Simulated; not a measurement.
The numbers below are computed, except where a source is named.
Question: Valence configurations of the uranium ion U2+ (all share [Rn]). Code: a radial shooting solver on a logarithmic mesh with Libxc functionals. Model: Dirac Kohn-Sham, PBE, spin-unpolarised, spherical densities, finite nucleus; open shells fill j = l - 1/2 first; Fermi nuclear charge, rms radius 5.8571 fm. Order these by energy: 5f1.5 7s1 7p1.5; 5f1 7s2 7p1; 5f3.5 7s0.5; 5f3 7s1; 5f4; 5f3 7p1; 5f1 7s1 7p2; 5f0.5 7s1 7p2.5; 5f3.5 6d0.5; 5f2.5 6d1.5.

Answer: From the lowest, in eV above it: 5f4 0.000; 5f3.5 7s0.5 0.019; 5f3.5 6d0.5 0.280; 5f3 7s1 0.798; 5f2.5 6d1.5 2.204; 5f3 7p1 4.721; 5f1.5 7s1 7p1.5 15.153; 5f1 7s2 7p1 17.627; 5f1 7s1 7p2 22.319; 5f0.5 7s1 7p2.5 31.761. NIST lists [Rn] 5f4 as the ground configuration; this level of theory agrees among the configurations tried. The energies are those of spherical spin-averaged densities, not of single terms.

Timing: 10 timed runs behind this took 0.19 to 0.2 s of wall time each (median 0.19 s), on one thread (processor not recorded).
